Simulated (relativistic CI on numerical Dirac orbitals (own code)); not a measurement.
## Es²⁺: 5d photoemission

Computed with this model: Dirac-Coulomb-Breit CI, orbitals from a KLI potential per configuration, a model potential for QED, valence Slater integrals scaled by 0.9, multiplet model of photoemission in the sudden approximation; configurations [Rn] 5f11 → [Xe] 4f14 5d9 5f11 6s2 6p6; 80 K; Lorentzian 0.8 eV and Gaussian 0.6 eV FWHM. Energies are those of the free ion, without screening or charge transfer. The energies are binding energies and can lie tens of eV above those of solids. S is read from ⟨S²⟩ = S(S + 1).

Computed curve for free ion, scaled to 100 at the maximum (points under 2 are left out and the grid is thinned):

| Energy (eV) | Intensity |
| --- | --- |
| 142.5 | 2.0 |
| 143.1 | 2.6 |
| 143.7 | 3.5 |
| 144.4 | 5.3 |
| 145.0 | 8.6 |
| 145.6 | 17.5 |
| 146.2 | 51.3 |
| 146.8 | 100.0 |
| 147.4 | 82.9 |
| 148.1 | 94.1 |
| 148.7 | 56.1 |
| 149.3 | 37.8 |
| 149.9 | 39.0 |
| 150.5 | 31.3 |
| 151.2 | 27.4 |
| 151.8 | 23.8 |
| 152.4 | 21.8 |
| 153.0 | 23.9 |
| 153.6 | 24.7 |
| 154.3 | 53.8 |
| 154.9 | 40.9 |
| 155.5 | 20.6 |
| 156.1 | 16.1 |
| 156.7 | 18.9 |
| 157.3 | 29.5 |
| 158.0 | 35.2 |
| 158.6 | 41.8 |
| 159.2 | 38.9 |
| 159.8 | 41.2 |
| 160.4 | 41.2 |
| 161.1 | 19.6 |
| 161.7 | 14.7 |
| 162.3 | 18.2 |
| 162.9 | 21.0 |
| 163.5 | 16.6 |
| 164.2 | 7.1 |
| 164.8 | 4.7 |
| 165.4 | 4.0 |
| 166.0 | 4.5 |
| 166.6 | 6.3 |
| 167.2 | 11.8 |
| 167.9 | 22.7 |
| 168.5 | 43.9 |
| 169.1 | 62.6 |
| 169.7 | 59.2 |
| 170.3 | 31.2 |
| 171.0 | 13.6 |
| 171.6 | 13.0 |
| 172.2 | 25.2 |
| 172.8 | 47.6 |
| 173.4 | 29.2 |
| 174.1 | 16.0 |
| 174.7 | 29.5 |
| 175.3 | 56.5 |
| 175.9 | 28.2 |
| 176.5 | 9.7 |
| 177.1 | 5.3 |
| 177.8 | 4.0 |
| 178.4 | 3.2 |
| 179.0 | 2.1 |

The ground state has S = 1.43, and the centroid lies at 158.73 eV.
